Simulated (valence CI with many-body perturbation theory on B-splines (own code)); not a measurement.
## E1 line list for Ac LVII

Computed by relativistic CI+MBPT: five valence electrons over a frozen Dirac-Fock core [Ar] 3d10, a basis of 9 s, 9 p, 8 d, 6 f, 3 g, 1 h functions for each j, with the one-electron correlation potential Σ1 (screened to all orders), the two-electron term Σ2, the three-electron term Σ3, Breit, model QED; selected single and double excitations, second order for the rest (own B-spline code, finite nucleus).

No measured spectrum was set against this ion. As an estimate, large intervals hold to a few tenths of a per cent, small ones and those within an open d or f shell to about a per cent. Among the levels kept, up to 350 cm⁻¹ of a level comes from second order outside the variational space, and about a tenth of that is noise between levels of different J, which matters for small intervals.

Lines 101 to 150 of 199 in falling wavelength, among levels below 5746.3 × 10³ cm⁻¹, chosen from the strongest by gf and those to the six lowest levels. Wavelengths and rates use the calculated energies. Electric multipoles are in the length gauge, E1 and E2 with the static RPA response of the core. Weak lines are less certain than strong ones. Lines between different terms over intervals too small for the method are left out, as are lines whose strength nearly cancels. The highest levels of a list are the least certain.

Levels are named by their leading jj configuration (3d3/2^4 stands for four electrons in 3d with j = 3/2), which in mixed levels can hold well under half, so a name can repeat and another be missing. Letters in brackets count levels of one name in rising energy.

| λ vac (nm) | Upper | Lower | A (s⁻¹) | log gf | Branch % |
| --- | --- | --- | --- | --- | --- |
| 5.622 | (4s^2 4p1/2 4p3/2 4d3/2) J=3/2 [b] | (4s^2 4p1/2 4p3/2^2) J=1/2 | 4.61e+09 | -2.06 | 0.1 |
| 5.594 | (4s^2 4p1/2 4p3/2 4d3/2) J=1/2 [b] | (4s^2 4p1/2 4p3/2^2) J=1/2 | 1.28e+09 | -2.92 | 0.0 |
| 5.522 | (4s 4p1/2^2 4p3/2 4d3/2) J=3/2 [b] | (4s 4p1/2^2 4p3/2^2) J=5/2 | 1.54e+10 | -1.55 | 1.2 |
| 5.462 | (4s^2 4p1/2 4p3/2 4d3/2) J=5/2 [b] | (4s^2 4p1/2 4p3/2^2) J=5/2 | 5.22e+09 | -1.85 | 0.1 |
| 5.401 | (4s^2 4p1/2 4p3/2 4d3/2) J=3/2 [b] | (4s^2 4p1/2 4p3/2^2) J=5/2 | 4.46e+09 | -2.11 | 0.1 |
| 5.396 | (4s^2 4p1/2^2 4f5/2) J=5/2 | (4s^2 4p1/2^2 4d5/2) J=5/2 | 1.59e+10 | -1.38 | 3.4 |
| 5.329 | (4s 4p1/2^2 4p3/2 4d3/2) J=5/2 [b] | (4s 4p1/2^2 4p3/2^2) J=5/2 | 8.06e+09 | -1.69 | 0.3 |
| 5.300 | (4s^2 4p1/2 4p3/2 4d3/2) J=5/2 [b] | (4s^2 4p1/2 4p3/2^2) J=3/2 | 5.61e+08 | -2.85 | 0.0 |
| 5.244 | (4s^2 4p1/2 4d3/2^2) J=1/2 | (4s^2 4p1/2 4p3/2 4d3/2) J=3/2 [a] | 2.68e+10 | -1.66 | 0.5 |
| 5.242 | (4s^2 4p1/2 4p3/2 4d3/2) J=3/2 [b] | (4s^2 4p1/2 4p3/2^2) J=3/2 | 1.27e+09 | -2.68 | 0.0 |
| 5.217 | (4s^2 4p1/2 4p3/2 4d3/2) J=1/2 [b] | (4s^2 4p1/2 4p3/2^2) J=3/2 | 3.02e+10 | -1.61 | 0.5 |
| 5.122 | (4s^2 4p1/2 4d3/2^2) J=3/2 | (4s^2 4p1/2 4p3/2 4d3/2) J=1/2 [a] | 9.62e+09 | -1.82 | 0.1 |
| 5.049 | (4s^2 4p3/2^3) J=3/2 | (4s^2 4p1/2^2 4d5/2) J=5/2 | 4.36e+06 | -5.18 | 0.9 |
| 4.987 | (4s^2 4p1/2^2 4f7/2) J=7/2 | (4s^2 4p1/2^2 4d5/2) J=5/2 | 3.12e+11 | -0.03 | 99.9 |
| 4.896 | (4s^2 4p1/2 4p3/2 4d5/2) J=3/2 [a] | (4s^2 4p1/2 4p3/2^2) J=1/2 | 3.84e+09 | -2.26 | 0.9 |
| 4.886 | (4s^2 4p1/2 4p3/2 4d5/2) J=7/2 [a] | (4s^2 4p1/2 4p3/2^2) J=5/2 | 1.66e+09 | -2.32 | 95.1 |
| 4.846 | (4s 4p1/2^2 4p3/2 4d5/2) J=3/2 [a] | (4s 4p1/2^2 4p3/2^2) J=3/2 | 1.96e+11 | -0.56 | 30.9 |
| 4.809 | (4s 4p1/2^2 4p3/2 4d5/2) J=3/2 [a] | (4s 4p1/2^2 4p3/2^2) J=1/2 | 5.48e+10 | -1.12 | 8.7 |
| 4.727 | (4s^2 4p1/2 4p3/2 4d5/2) J=3/2 [a] | (4s^2 4p1/2 4p3/2^2) J=5/2 | 4.32e+10 | -1.24 | 10.5 |
| 4.681 | (4s^2 4p1/2 4p3/2 4d5/2) J=5/2 [a] | (4s^2 4p1/2 4p3/2^2) J=5/2 | 2.64e+11 | -0.28 | 65.9 |
| 4.605 | (4s^2 4p1/2 4p3/2 4d5/2) J=3/2 [a] | (4s^2 4p1/2 4p3/2^2) J=3/2 | 3.62e+11 | -0.34 | 88.4 |
| 4.594 | (4s 4p1/2^2 4p3/2 4d5/2) J=5/2 [a] | (4s 4p1/2^2 4p3/2^2) J=5/2 | 4.02e+11 | -0.12 | 50.6 |
| 4.594 | (4s 4p1/2^2 4p3/2 4d5/2) J=1/2 | (4s 4p1/2^2 4p3/2^2) J=3/2 | 5.99e+10 | -1.42 | 7.5 |
| 4.565 | (4s^2 4p1/2^2 4d5/2) J=5/2 | (4s^2 4p1/2^2 4p3/2) J=3/2 | 5.63e+11 | 0.02 | 100.0 |
| 4.561 | (4s^2 4p1/2 4p3/2 4d5/2) J=5/2 [a] | (4s^2 4p1/2 4p3/2^2) J=3/2 | 1.05e+11 | -0.71 | 26.3 |
| 4.561 | (4s 4p1/2^2 4p3/2 4d5/2) J=1/2 | (4s 4p1/2^2 4p3/2^2) J=1/2 | 6.72e+11 | -0.38 | 84.5 |
| 4.538 | (4s 4p1/2^2 4p3/2 4d5/2) J=3/2 [b] | (4s 4p1/2^2 4p3/2^2) J=3/2 | 8.33e+10 | -0.99 | 3.9 |
| 4.523 | (4s^2 4p1/2 4p3/2 4d5/2) J=3/2 [b] | (4s^2 4p1/2 4p3/2^2) J=1/2 | 6.17e+11 | -0.12 | 79.9 |
| 4.505 | (4s 4p1/2^2 4p3/2 4d5/2) J=3/2 [b] | (4s 4p1/2^2 4p3/2^2) J=1/2 | 5.10e+11 | -0.21 | 24.1 |
| 4.491 | (4s^2 4p1/2 4p3/2 4d5/2) J=1/2 | (4s^2 4p1/2 4p3/2^2) J=1/2 | 8.42e+11 | -0.29 | 85.4 |
| 4.487 | (4s 4p1/2^2 4p3/2 4d5/2) J=5/2 [b] | (4s 4p1/2^2 4p3/2^2) J=3/2 | 1.04e+12 | 0.28 | 43.0 |
| 4.480 | (4s 4p1/2^2 4p3/2 4d5/2) J=7/2 [a] | (4s 4p1/2^2 4p3/2^2) J=5/2 | 6.32e+11 | 0.18 | 81.2 |
| 4.465 | (4s 4p1/2^2 4p3/2 4d5/2) J=3/2 [a] | (4s 4p1/2^2 4p3/2^2) J=5/2 | 9.85e+10 | -0.93 | 15.6 |
| 4.454 | (4s^2 4p1/2 4p3/2 4d5/2) J=5/2 [b] | (4s^2 4p1/2 4p3/2^2) J=5/2 | 2.24e+11 | -0.40 | 14.4 |
| 4.432 | (4s^2 4p1/2 4p3/2 4d5/2) J=7/2 [b] | (4s^2 4p1/2 4p3/2^2) J=5/2 | 1.13e+12 | 0.42 | 100.0 |
| 4.379 | (4s^2 4p1/2 4p3/2 4d5/2) J=3/2 [b] | (4s^2 4p1/2 4p3/2^2) J=5/2 | 1.17e+11 | -0.87 | 15.2 |
| 4.346 | (4s^2 4p1/2 4p3/2 4d5/2) J=5/2 [b] | (4s^2 4p1/2 4p3/2^2) J=3/2 | 1.31e+12 | 0.35 | 83.8 |
| 4.340 | (4s 4p1/2^2 4p3/2 4d5/2) J=7/2 [b] | (4s 4p1/2^2 4p3/2^2) J=5/2 | 4.56e+11 | 0.01 | 22.3 |
| 4.274 | (4s^2 4p1/2 4p3/2 4d5/2) J=3/2 [b] | (4s^2 4p1/2 4p3/2^2) J=3/2 | 3.59e+08 | -3.41 | 0.0 |
| 4.246 | (4s^2 4p1/2 4p3/2 4d5/2) J=1/2 | (4s^2 4p1/2 4p3/2^2) J=3/2 | 1.20e+11 | -1.19 | 12.2 |
| 4.238 | (4s^2 4p1/2^2 4f5/2) J=5/2 | (4s^2 4p1/2^2 4d3/2) J=3/2 | 4.50e+11 | -0.14 | 96.6 |
| 4.201 | (4s 4p1/2^2 4p3/2 4d5/2) J=3/2 [b] | (4s 4p1/2^2 4p3/2^2) J=5/2 | 4.19e+10 | -1.35 | 2.0 |
| 4.158 | (4s 4p1/2^2 4p3/2 4d5/2) J=5/2 [b] | (4s 4p1/2^2 4p3/2^2) J=5/2 | 5.93e+10 | -1.04 | 2.4 |
| 4.021 | (4s^2 4p3/2^3) J=3/2 | (4s^2 4p1/2^2 4d3/2) J=3/2 | 3.53e+07 | -4.47 | 7.0 |
| 3.827 | (4s 4p1/2^2 4p3/2 4d3/2) J=5/2 [a] | (4s^2 4p1/2^2 4d5/2) J=5/2 | 3.90e+08 | -3.29 | 0.5 |
| 3.817 | (4s 4p1/2^2 4p3/2 4d3/2) J=3/2 [a] | (4s^2 4p1/2^2 4d5/2) J=5/2 | 1.33e+08 | -3.93 | 0.1 |
| 3.746 | (4s 4p1/2^2 4p3/2 4d3/2) J=7/2 | (4s^2 4p1/2^2 4d5/2) J=5/2 | 3.86e+10 | -1.19 | 46.2 |
| 3.616 | (4s 4p1/2^2 4p3/2 4d3/2) J=3/2 [b] | (4s^2 4p1/2^2 4d5/2) J=5/2 | 6.83e+09 | -2.27 | 0.5 |
| 3.532 | (4s 4p1/2^2 4p3/2 4d3/2) J=5/2 [b] | (4s^2 4p1/2^2 4d5/2) J=5/2 | 4.12e+09 | -2.33 | 0.2 |
| 3.257 | (4s 4p1/2 4p3/2^3) J=3/2 [a] | (4s^2 4p1/2 4p3/2^2) J=1/2 | 3.57e+10 | -1.64 | 2.0 |

Problem. How does gf follow from A for the line at 4.465 nm?

Solution. gf = 1.4992 × (2J+1)_upper × A / σ², with σ = 2239845 cm⁻¹ and 2J+1 = 4: gf = 0.118.

Timing: the calculation behind this took 3.7 min of wall time on one thread of Arm Neoverse V1. The host was shared with other jobs.
